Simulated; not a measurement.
Results of a calculation; reference values are marked as such.
Task: These are the eigenvalues of the occupied orbitals of an atom or ion with whole-number occupations (eV). Code: a radial shooting solver on a logarithmic mesh with Libxc functionals. Model: scalar-relativistic Kohn-Sham, PBE, spin-polarised, spherical densities, point nucleus.

orbital  eigenvalue
1s down   -152896.5
1s up     -152896.5
2s up     -31726.40
2s down   -31726.05
2p up     -25664.80
2p down   -25664.43
3s up     -10009.32
3s down   -9999.907
3p up     -8360.518
3p down   -8349.981
3d up     -7185.410
3d down   -7177.181
4s up     -4244.340
4s down   -4230.842
4p up     -3673.730
4p down   -3661.688
4d up     -3213.347
4d down   -3201.292
4f up     -2797.796

Which element is it, and in what charge state? The configuration may be excited. Open shells, if any, are filled with parallel spins first.

Result: Z = 102, nobelium, charge +51: No51+ in [Kr] 4d10 4f5. The list shows which subshells hold electrons but not how many an open one holds; the 1s level, -5618.8 hartree, gives Z - s = 106.0 by -(Z - s)^2/2, which with screening and relativity narrows Z to a few neighbours, and the depths of the outer levels then fix element, charge and occupations together.

Cost: the run behind this took 0.28 s (wall time) on one thread (processor not recorded).
